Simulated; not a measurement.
# Energy profile

The step: C₃H₁₅NSi₃ (C[Si](C)(C)N([SiH3])[SiH3]) + H₂O → C₂H₁₃NOSi₃ (C[Si](C)(O)N([SiH3])[SiH3]) + CH₄; bonds formed: Si1–O9, C2–H8; bonds broken: Si1–C2, H8–O9 (atoms numbered as in the saddle structure below).

Si1  (-0.479, -0.234, -0.082)
C2  (-0.508, -1.577, 1.681)
C3  (0.081, -1.760, -1.065)
C4  (-2.073, 0.155, -1.000)
N5  (0.893, 0.823, -0.214)
Si6  (2.461, 0.253, -0.687)
Si7  (0.722, 2.506, 0.221)
H8  (-0.909, -0.304, 1.713)
O9  (-1.094, 0.899, 1.420)
H10  (-1.112, -2.373, 1.247)
H11  (0.549, -1.837, 1.638)
H12  (-0.770, -1.524, 2.748)
H13  (-0.739, -2.481, -1.126)
H14  (0.306, -1.445, -2.090)
H15  (0.955, -2.286, -0.675)
H16  (-2.912, -0.384, -0.546)
H17  (-2.009, -0.169, -2.041)
H18  (-2.309, 1.221, -0.979)
H19  (2.552, -0.082, -2.134)
H20  (2.846, -0.959, 0.088)
H21  (3.452, 1.319, -0.388)
H22  (0.991, 2.793, 1.652)
H23  (-0.607, 3.043, -0.169)
H24  (1.733, 3.251, -0.581)
H25  (-2.020, 1.150, 1.369)
(Å)

Electronic energies by CCSD(T) at an estimated basis limit (MP2 extrapolated from triple and quadruple zeta, plus CCSD(T) − MP2 in triple zeta), on PBE0-D4/def2-TZVP structures; C3H17NOSi3, singlet; no counterpoise correction. Computed with an electronic-structure code (basis: def2-TZVPP and def2-QZVPP); correlated methods freeze the cores. Extrapolation: Hartree–Fock as exp(−7.88 √X), correlation as X^−2.97.

(1) Give the profile in kcal/mol, counted from the separated reactants. (To be estimated.)

T1 diagnostic: at most 0.012.

Answers

(1) Computed:
| point | kcal/mol |
| --- | --- |
| separated: C3H15NSi3 (linked as [CH3][Si]([CH3])([CH3])[N]([SiH3])[SiH3]; Si1, C2, C3, C4, N5, Si6, Si7, H10, H11, H12, H13, H14, H15, H16, H17, H18, H19, H20, H21, H22, H23, H24; singlet) + H2O (H8, O9, H25; singlet) | 0.00 |
| start structure | -2.28 |
| saddle | 47.38 |
| end structure | -28.17 |
| separated: C2H13NOSi3 (linked as [CH3][Si]([CH3])([OH])[N]([SiH3])[SiH3]; Si1, C3, C4, N5, Si6, Si7, O9, H13, H14, H15, H16, H17, H18, H19, H20, H21, H22, H23, H24, H25; singlet) + CH4 (C2, H8, H10, H11, H12; singlet) | -26.28 |

For scale, one of the runs: CCSD(T)/def2-TZVPP, 519 basis functions, launched by `dft run in.yaml --threads 4 --pin off --events-out ev --progress --plain --max-ram 66560MiB --backend cuda --devices 0, --max-vram 37GiB`. Time: 57 s of wall clock on 4 CPU threads of an AMD EPYC 7R13 and a share of one NVIDIA H100; the host was shared. Peak host memory: 2.7 GiB.
